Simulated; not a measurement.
The mendelevium ion Md5+, configuration [Rn] 5f(5/2: 6, 7/2: 4) (the NIST ground configuration). Method: Dirac Kohn-Sham, relativistic LDA (MacDonald-Vosko exchange, VWN5 correlation), spin-unpolarised, spherical densities, finite nucleus; Fermi nuclear charge, rms radius 5.89 fm (estimated from 0.836 A^(1/3) + 0.57 fm); computed with a radial shooting solver on a logarithmic mesh with Libxc functionals. Some entries of the table are withheld. Estimate them.

| orbital | occ. | eigenvalue (hartree) | <r^2> (bohr^2) | <r> (bohr) |
|---|---|---|---|---|
| 1s1/2 | 2 | -5314.478 | 0.0002012 | 0.01188 |
| 2s1/2 | 2 | -1032.407 | 0.002912 | 0.04892 |
| 2p1/2 | 2 | -1000.594 | 0.001957 | 0.03901 |
| 2p3/2 | 4 | -778.2534 | 0.003109 | 0.05047 |
| 3s1/2 | 2 | -270.1846 | 0.01891 | 0.1279 |
| 3p1/2 | 2 | -255.2835 | 0.01677 | 0.1194 |
| 3p3/2 | 4 | -202.7339 | 0.02277 | 0.1398 |
| 3d3/2 | 4 | (1) | 0.01685 | (2) |
| 3d5/2 | 6 | (3) | 0.01841 | (4) |
| 4s1/2 | 2 | -74.19863 | 0.08597 | 0.2756 |
| 4p1/2 | 2 | (5) | 0.08455 | (6) |
| 4p3/2 | 4 | (7) | 0.1100 | (8) |
| 4d3/2 | 4 | -41.82710 | 0.1066 | 0.3042 |
| 4d5/2 | 6 | -39.27597 | 0.1143 | 0.3153 |
| 4f5/2 | 6 | -24.66578 | 0.1026 | 0.2972 |
| 4f7/2 | 8 | -23.94919 | 0.1061 | 0.3025 |
| 5s1/2 | 2 | -19.03863 | 0.3478 | 0.5575 |
| 5p1/2 | 2 | -16.11388 | 0.3689 | 0.5729 |
| 5p3/2 | 4 | -12.32193 | 0.4800 | 0.6538 |
| 5d3/2 | 4 | (9) | (10) | 0.7098 |
| 5d5/2 | 6 | (11) | (12) | 0.7368 |
| 6s1/2 | 2 | -4.55592 | 1.581 | 1.191 |
| 6p1/2 | 2 | -3.62402 | 1.878 | 1.296 |
| 6p3/2 | 4 | -2.93244 | 2.528 | 1.506 |
| 5f5/2 | 6 | -2.65458 | 1.088 | 0.9599 |
| 5f7/2 | 4 | -2.56205 | 1.141 | 0.9826 |

Answer. 
(1) 3d3/2 eigenvalue (hartree): -179.3557
(2) 3d3/2 <r> (bohr): 0.1198
(3) 3d5/2 eigenvalue (hartree): -169.2630
(4) 3d5/2 <r> (bohr): 0.1257
(5) 4p1/2 eigenvalue (hartree): -67.21028
(6) 4p1/2 <r> (bohr): 0.2722
(7) 4p3/2 eigenvalue (hartree): -52.85548
(8) 4p3/2 <r> (bohr): 0.3112
(9) 5d3/2 eigenvalue (hartree): -8.02748
(10) 5d3/2 <r^2> (bohr^2): 0.5718
(11) 5d5/2 eigenvalue (hartree): -7.45944
(12) 5d5/2 <r^2> (bohr^2): 0.6160

Cost: the calculation behind this took 0.15 s of wall time on one thread (processor not recorded).
